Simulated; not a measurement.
Cost and result up the ladder for CH30Ge19, a nanocrystal cut from the lattice of germanium (1 of the caps CH3) (50 atoms). The state is a singlet with charge 0. Geometry: r2SCAN-D4/def2-SVP.

```xyz
50

Ge    3.0664    2.2945   -1.5333
Ge    0.1915    1.2115   -3.9395
Ge    3.6221    0.3381    1.9463
Ge    0.6559   -0.6770   -0.4825
Ge    1.2716   -2.6196    2.9221
Ge   -0.1943    1.1309    2.9586
Ge   -1.6962   -3.7359    0.4345
Ge   -0.7466    3.0467   -0.4801
Ge   -3.1306    0.0263    0.5175
Ge   -2.2369   -1.8442   -2.9349
Ge    4.0520    2.3688    0.6854
Ge    0.7647    1.4946   -1.5878
Ge   -1.9476    0.1273   -4.3238
Ge   -0.1650    3.3061    1.8683
Ge    1.3109   -0.4292    1.8538
Ge   -1.6267   -1.5287   -0.5964
Ge   -0.8364   -3.8065    2.7048
Ge   -2.4964    0.3514    2.8442
Ge   -3.0370    2.2257   -0.5191
C     1.8791   -1.9393   -1.3821
H     3.1541    3.6865   -2.1932
H     3.9055    1.3275   -2.3975
H     1.2935    0.3368   -4.5767
H     0.2235    2.5773   -4.6566
H     4.5013   -0.7870    1.3575
H     4.0539    0.5312    3.4150
H     1.5925   -2.0577   -2.4386
H     2.9132   -1.5639   -1.3352
H     1.8368   -2.9239   -0.8908
H     2.3719   -3.4726    2.2531
H     1.6457   -2.4830    4.4129
H     0.2294    1.2852    4.4379
H    -0.8306   -4.6738   -0.4353
H    -3.1372   -4.2865    0.4018
H    -0.6743    4.4196   -1.1881
H    -4.5747   -0.5220    0.4440
H    -1.3300   -2.9618   -3.4956
H    -3.6923   -2.3469   -3.0347
H     5.5791    2.5562    0.5460
H     3.5059    3.5839    1.4571
H    -2.0355   -0.2917   -5.8081
H    -3.0897    1.1243   -4.0566
H     1.2012    3.9996    2.0345
H    -1.2307    4.2011    2.5393
H    -1.8734   -3.2064    3.6715
H    -0.6220   -5.2813    3.1118
H    -2.6937   -0.9377    3.6655
H    -3.4110    1.4389    3.4506
H    -3.5983    2.1938   -1.9541
H    -3.9144    3.1926    0.3068
```

The program on 11 threads of AMD EPYC 7R13 on a shared host and a whole NVIDIA H100 80GB HBM3. Times are rough, and most runs start from the orbitals of an earlier one. PBE0-D4/def2-TZVP serves as the yardstick here, not as an exact answer. Differences are given only for rows in sets of like size (and for xTB, whose basis is part of the method), since another set adds its own error. Binding counts from free atoms at the same level (Ge triplet, C triplet, H doublet; other spins of the atoms weren't run), without zero-point energy or a counterpoise term.

The 6-31G sets use Cartesian d functions. B3LYP takes the VWN-RPA correlation. Correlated methods freeze 172 core orbitals; core or outer-core shells of Ge are correlated, in sets that lack core-valence functions. The rows differ in basis, and correlated rows in double-zeta sets carry the largest basis error. Single mean-field runs in 6-31G, def2-SVP, def2-TZVP are fitted with def2-universal-jkfit.

Correlated methods converge slowly with the basis, most of all in double-zeta sets.

```tsv
level	functions	wall time	binding energy per atom (eV)	difference from PBE0-D4/def2-TZVP (eV)
PBE-D4/def2-SVP	772	6 s	2.98	–
PBE0-D4/def2-SVP	772	8.5 s	2.98	–
r2SCAN-D4/def2-TZVP	1123	8.5 s	3.01	0.03
HF/6-31G	620	9 s	1.97	–
PBE-D4/def2-TZVP (with forces)	1123	9.5 s	2.98	0.00
B3LYP-D4/6-31G	620	11 s	2.91	–
B3LYP-D4/def2-TZVP	1123	12 s	2.95	-0.02
MP2/def2-SVP	772	18 s	2.80	–
PBE0-D4/def2-TZVP (with forces)	1123	20 s	2.98	0.00
```
